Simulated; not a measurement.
The geometry has C3v symmetry (within 0.05 Å) and had no frequency check at the DFT level, so a distortion to lower symmetry isn't ruled out.

B3LYP has the VWN-RPA correlation part, as in Gaussian. 

Z-matrix (Å, degrees):
```
Ge
O 1 1.7721
O 1 1.7721 2 106.71
O 1 1.7721 2 106.71 3 -113.80
Ge 4 1.7843 1 115.70 2 56.90
O 5 1.7789 4 105.35 1 55.71
Ge 6 1.7789 5 117.21 4 -56.11
O 7 1.7789 6 105.64 5 -55.10
Ge 8 1.7789 7 117.21 6 55.10
O 9 1.7789 8 105.64 7 -55.10
H 9 1.5159 10 113.35 5 179.80
H 7 1.5159 8 113.35 9 179.80
H 5 1.5159 6 113.35 7 179.80
C 1 1.9817 2 112.11 9 -180.00
F 14 1.3317 1 110.64 2 60.29
F 14 1.3317 15 108.28 1 121.41
F 14 1.3317 15 108.28 16 117.18
```
Charge 0, spin multiplicity 1.

Q: Estimate the total energy, dipole moment, LUMO, HOMO–LUMO gap and HOMO that the program with B3LYP-D3(BJ)/def2-SVP // PBE0-D3(BJ)/def2-SVP returns for this input.

A: 
```json
{
 "total_energy": "-9097.6524 Ha",
 "dipole_moment": "0.416 e·Å",
 "LUMO": "-0.75 eV",
 "HOMO–LUMO gap": "8.01 eV",
 "HOMO": "-8.77 eV"
}
```
